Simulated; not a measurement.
Values are calculated unless marked as measured or tabulated.
U2+, configuration [Rn] 5f4 (the NIST ground configuration).

Level of theory: Dirac Kohn-Sham, Slater X-alpha with alpha = 0.595, spin-unpolarised, spherical densities, point nucleus; open shells fill j = l - 1/2 first (a radial shooting solver on a logarithmic mesh with Libxc functionals).

Energy parts (eV):
| part | energy |
|---|---|
| total | -762181.02 |
| kinetic | 935356.14 |
| electron-nucleus | -1969849.94 |
| Hartree | 283332.99 |
| exchange | -11020.20 |

Orbitals (lengths in bohr, moments of r in powers of bohr):
orbital  occ.  eigenvalue (eV)   <1/r>
1s1/2       2        -115639.6   122.9
2s1/2       2        -21584.76   31.04
2p1/2       2        -20808.33   30.92
2p3/2       4        -16991.28   22.77
3s1/2       2        -5446.400   11.28
3p1/2       2        -5094.811   11.17
3p3/2       4        -4216.112   9.016
3d3/2       4        -3660.296   8.921
3d5/2       6        -3482.153   8.487
4s1/2       2        -1388.217   4.832
4p1/2       2        -1230.424   4.718
4p3/2       4        -1001.374   3.972
4d3/2       4        -750.3887   3.793
4d5/2       6        -708.3569   3.640
4f5/2       6        -378.4420   3.372
4f7/2       8        -367.5282   3.315
5s1/2       2        -312.7933   2.143
5p1/2       2        -251.6514   2.029
5p3/2       4        -197.3484   1.751
5d3/2       4        -108.3710   1.524
5d5/2       6        -100.4089   1.466
5f5/2       4         -11.1468  0.8612
5f7/2       0         -10.4319  0.8305
6s1/2       2         -55.3485  0.8903
6p1/2       2         -38.1323  0.7815
6p3/2       4         -29.7156  0.6652

The highest occupied level is 5f5/2 at -11.147 eV. Summed over all electrons, <r^2> = 60.34 bohr^2, which gives a Langevin (diamagnetic) susceptibility term of -47.8 x 10^-6 cm^3/mol. For comparison, the ionisation energy in NIST's Atomic Spectra Database is 19.8 eV (measured). In exact Kohn-Sham theory the highest level is minus the ionisation energy, but local and semilocal functionals leave it too shallow, through self-interaction and a potential that decays too fast; potentials with the right tail come closer. The density falls to 0.001 e/bohr^3 at r = 3.95 bohr.

Beside tabulated values, note that spin-unpolarised runs miss the spin-polarisation part of the exchange energy of open shells.

The run behind this needed 0.3 s of wall time on one thread (processor not recorded).
